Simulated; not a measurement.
Results at the PBE0-D4/def2-TZVP geometry: size of the dipole moment (PBE/def2-TZVPP) 1.98 D; HOMO energy (ωB97M-V/def2-TZVPP) -8.00 eV; HOMO energy (PBE/def2-TZVPP) -5.13 eV.

Each molecule was computed in one conformer, which needn't be the lowest.

Problem. Which molecule gave them?
A. `CC([SiH3])CCl`
B. `OC1(O)N=C1F`
C. `[SeH][SiH]1[CH2][AlH]1`
D. `C[Si](C)(N)S`

Solution. C. The others give `OC1(O)N=C1F`: 1.85, -10.10, -6.33; `C[Si](C)(N)S`: 1.28, -9.16, -5.70; `CC([SiH3])CCl`: 1.35, -10.51, -6.90.

Wall time of a run on species here: PBE0-D4/def2-TZVP vibrational analysis, 87 s. It ran on 4 threads of Arm Neoverse V1. Shared host; development build.
